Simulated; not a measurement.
## Molecular dynamics of C2H8BNSi

Input file:

```yaml
crystal:
  periodic: [false, false, false]
  atoms:
    - { symbol: C, position_ang: [-1.53913, 1.177006, 0.116154] }
    - { symbol: C, position_ang: [-0.465944, 0.361771, 0.05522] }
    - { symbol: Si, position_ang: [0.756247, 0.332317, 1.473064] }
    - { symbol: B, position_ang: [-0.280022, -0.535383, -1.210393] }
    - { symbol: "N", position_ang: [0.812365, -1.385926, -1.346959] }
    - { symbol: H, position_ang: [-1.748113, 1.844021, 0.967136] }
    - { symbol: H, position_ang: [-2.280722, 1.224933, -0.69488] }
    - { symbol: H, position_ang: [0.852022, -0.997884, 2.03262] }
    - { symbol: H, position_ang: [0.356355, 1.248658, 2.515124] }
    - { symbol: H, position_ang: [2.076912, 0.698173, 1.010769] }
    - { symbol: H, position_ang: [-1.059799, -0.516187, -2.086176] }
    - { symbol: H, position_ang: [1.571122, -1.491362, -0.641764] }
    - { symbol: H, position_ang: [0.969207, -1.994735, -2.175015] }
basis:
  gaussian: { orbitals: STO-3G }
hamiltonian:
  xc: b3lyp
  dispersion: d4
md:
  timestep: 0.25
  n_steps: 400
  ensemble: nvt_langevin
  temperature: 200.0
  initial_velocities: maxwell_boltzmann
  seed: 394836
  friction: 0.001
scf:
  lower_state_search: "off"
```

Command:

```bash
$ dft run input.yaml --threads 1 --pin off --max-ram 2048MiB --backend cpu --events-out ev --progress --plain --runs-dir out
```

It starts from a relaxed structure.

Output, in part (step lines, the closing report, with atoms numbered from 0):

```
md step     0: t =     0.00 fs  T =   184.6 K  F+E_penalty+E_count = -12104.40717408 eV  E_kin = 0.310224 eV  (13 SCF iters)
md step     1: t =     0.25 fs  T =   186.0 K  F+E_penalty+E_count = -12104.40593542 eV  E_kin = 0.312591 eV  (13 SCF iters)
md step     2: t =     0.50 fs  T =   183.7 K  F+E_penalty+E_count = -12104.40233054 eV  E_kin = 0.308722 eV  (12 SCF iters)
md step     3: t =     0.75 fs  T =   179.4 K  F+E_penalty+E_count = -12104.39659470 eV  E_kin = 0.301474 eV  (12 SCF iters)
md step     4: t =     1.00 fs  T =   175.2 K  F+E_penalty+E_count = -12104.38907102 eV  E_kin = 0.294376 eV  (13 SCF iters)
md step     5: t =     1.25 fs  T =   170.8 K  F+E_penalty+E_count = -12104.38018774 eV  E_kin = 0.287015 eV  (13 SCF iters)
md step     6: t =     1.50 fs  T =   163.8 K  F+E_penalty+E_count = -12104.37038421 eV  E_kin = 0.275308 eV  (13 SCF iters)
md step     7: t =     1.75 fs  T =   159.2 K  F+E_penalty+E_count = -12104.36008270 eV  E_kin = 0.267591 eV  (13 SCF iters)
[... lines left out ...]
md step   397: t =    99.25 fs  T =   109.8 K  F+E_penalty+E_count = -12104.20498287 eV  E_kin = 0.184509 eV  (13 SCF iters)
md step   398: t =    99.50 fs  T =   116.5 K  F+E_penalty+E_count = -12104.21481511 eV  E_kin = 0.195750 eV  (13 SCF iters)
md step   399: t =    99.75 fs  T =   121.0 K  F+E_penalty+E_count = -12104.22342713 eV  E_kin = 0.203284 eV  (13 SCF iters)
md step   400: t =   100.00 fs  T =   126.1 K  F+E_penalty+E_count = -12104.23023790 eV  E_kin = 0.211866 eV  (13 SCF iters)
Total energy: -12104.23045019 eV, -444.8222645023 hartree
Atom 0 at    -1.475825     1.238794     0.327337 Å, force    -0.300766     0.114466     0.218882 eV/Å
Atom 1 at    -0.475289     0.347342     0.169193 Å, force    -0.295461     0.310881    -1.198324 eV/Å
Atom 2 at     0.683691    -0.019273     1.563596 Å, force     0.884960    -0.314953     0.334838 eV/Å
Atom 3 at    -0.379214    -0.355341    -1.270951 Å, force    -0.049369    -0.010006     0.846109 eV/Å
Atom 4 at     0.761636    -1.052928    -1.651272 Å, force     0.554051     0.412237     0.506681 eV/Å
Atom 5 at    -1.641642     1.850275     1.243291 Å, force     0.076919    -0.351140    -0.355007 eV/Å
Atom 6 at    -2.227673     1.386327    -0.466063 Å, force     0.108750     0.194713     0.095436 eV/Å
Atom 7 at     0.732927    -1.450985     1.645071 Å, force    -0.075549    -0.299673     0.327488 eV/Å
Atom 8 at     0.376343     0.563240     2.853717 Å, force    -0.396431    -0.052535    -0.198316 eV/Å
Atom 9 at     2.062376     0.352788     1.338431 Å, force    -0.035085     0.185981    -0.355569 eV/Å
Atom 10 at    -1.275650    -0.324174    -2.021181 Å, force    -0.137772     0.038747    -0.001043 eV/Å
Atom 11 at     1.636587    -0.996813    -1.087754 Å, force    -0.029180    -0.228594     0.118795 eV/Å
Atom 12 at     0.955262    -1.528372    -2.550289 Å, force    -0.305067    -0.000123    -0.339970 eV/Å
Dipole moment:     0.303021    -0.100879    -0.139131 e Å
```

The steps, from the saved trajectory:

| time (fs) | T (K) | potential energy less start (eV) |
| --- | --- | --- |
| 0.0 | 185 | 0.000 |
| 3.2 | 130 | 0.099 |
| 6.5 | 84 | 0.189 |
| 9.8 | 90 | 0.173 |
| 13.0 | 105 | 0.149 |
| 16.2 | 109 | 0.153 |
| 19.5 | 129 | 0.113 |
| 22.8 | 142 | 0.108 |
| 26.0 | 126 | 0.144 |
| 29.2 | 103 | 0.188 |
| 32.5 | 103 | 0.190 |
| 35.8 | 108 | 0.177 |
| 39.0 | 131 | 0.143 |
| 42.2 | 121 | 0.157 |
| 45.5 | 127 | 0.146 |
| 48.8 | 139 | 0.124 |
| 52.0 | 133 | 0.144 |
| 55.2 | 95 | 0.211 |
| 58.5 | 117 | 0.167 |
| 61.8 | 151 | 0.108 |
| 65.0 | 131 | 0.136 |
| 68.2 | 123 | 0.158 |
| 71.5 | 120 | 0.163 |
| 74.8 | 102 | 0.200 |
| 78.0 | 88 | 0.225 |
| 81.2 | 117 | 0.184 |
| 84.5 | 122 | 0.168 |
| 87.8 | 139 | 0.141 |
| 91.0 | 142 | 0.137 |
| 94.2 | 116 | 0.195 |
| 97.5 | 89 | 0.242 |

All steps were run. The mean temperature of the second half is 40 % below the set value. A run of 0.1 ps of so small a system gives no equilibrium averages. Limits of this set-up: minimal basis.

The same pairs are bonded in the first frame and the last. Pairs count as bonded within 1.25 times the sum of covalent radii (0.12 Å more for H–H).

Last frame:

```xyz
13
Properties=species:S:1:pos:R:3
C -1.476 1.239 0.327
C -0.475 0.347 0.169
Si 0.684 -0.019 1.564
B -0.379 -0.355 -1.271
N 0.762 -1.053 -1.651
H -1.642 1.850 1.243
H -2.228 1.386 -0.466
H 0.733 -1.451 1.645
H 0.376 0.563 2.854
H 2.062 0.353 1.338
H -1.276 -0.324 -2.021
H 1.637 -0.997 -1.088
H 0.955 -1.528 -2.550
```

Run time: 8.4 min on 1 thread of Intel(R) Xeon(R) 6975P-C (Granite Rapids), on a shared host, peak memory 0.2 GiB.
